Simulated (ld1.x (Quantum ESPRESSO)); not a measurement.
thulium (Tm): excitation energies, all-electron against PAW

```
Element                 : thulium
Generator               : ld1.x (Quantum ESPRESSO) 7.5
Type                    : PAW
Functional              : PBE
Relativity              : scalar-relativistic
Frozen core             : [Kr] 4d10
Valence charge          : 23
Reference configuration : 4f12 5s2 5p6 5d0 6s0 6p0 (charge +3)
Partial waves           : 5s (bound): rcut 1.75, rcutus 1.85 bohr; 6s (bound, empty): rcut 1.75, rcutus 1.85 bohr; 5p (bound): rcut 1.80, rcutus 2.15 bohr; 6p (bound, empty): rcut 1.80, rcutus 2.15 bohr; 5d (bound, empty): rcut 2.60, rcutus 3.00 bohr; 5d channel at -1.2 Ry: rcut 2.60, rcutus 3.00 bohr; 4f (bound): rcut 1.00, rcutus 1.05 bohr; 4f channel at -1.65 Ry: rcut 1.00, rcutus 1.05 bohr
Local potential         : all-electron potential smoothed inside 1.95 bohr (lloc = -1)
Core correction         : a·sin(br)/r model core, default radius (ld1.x builds one for every PAW set, though the input has nlcc=.false.)
Augmentation charge     : PSQ, inside the norm-conserving radii
```

Energies are relative to the spin-unpolarised reference configuration 4f12 5s2 5p6 5d0 6s0 6p0; without spin polarisation the order of configurations can differ from experiment. Not all tests gave a result: 2 of 7 tests not solved or not reliable. Left out of the table: 4f14 5s2 5p6 5d0 6s0 6p0 (solver errors, printed error -5981 eV); 4f13 5s2 5p6 5d1 6s0 6p0 (solver errors, printed error -5712 eV).

Its overlap operator is not positive definite in a basis up to 400 Ry (lowest eigenvalue s -0.64, p -0.10, d -0.82), so the file is unfit for use: the generalised eigenproblem breaks down once the basis is large enough, and its test numbers describe a broken file.

```json
{"valence configuration": "4f13 5s2 5p6 5d0 6s2 6p0", "charge": "0", "ΔE all-electron (eV)": "-44.977", "error AE − PS (meV)": "-40"}
{"valence configuration": "4f13 5s2 5p6 5d0 6s1 6p0", "charge": "+1", "ΔE all-electron (eV)": "-38.521", "error AE − PS (meV)": "-38"}
{"valence configuration": "4f13 5s2 5p6 5d0 6s0 6p0", "charge": "+2", "ΔE all-electron (eV)": "-26.421", "error AE − PS (meV)": "-37"}
{"valence configuration": "4f13 5s2 5p6 5d0 6s1 6p1", "charge": "0", "ΔE all-electron (eV)": "-42.121", "error AE − PS (meV)": "-35"}
{"valence configuration": "4f13 5s2 5p6 5d0 6s0 6p2", "charge": "0", "ΔE all-electron (eV)": "-39.073", "error AE − PS (meV)": "-30"}
```

Levels in the configuration 4f13 5s2 5p6 5d0 6s0 6p0:

| level | all-electron (eV) | pseudo (eV) |
| --- | --- | --- |
| 4f | -17.554 | -17.559 |
| 5s | -68.007 | -68.096 |
| 5p | -41.461 | -41.547 |

The ghost test of this file was not conclusive.

Timing: the run behind this took 4.1 s of wall time on one thread (processor not recorded).
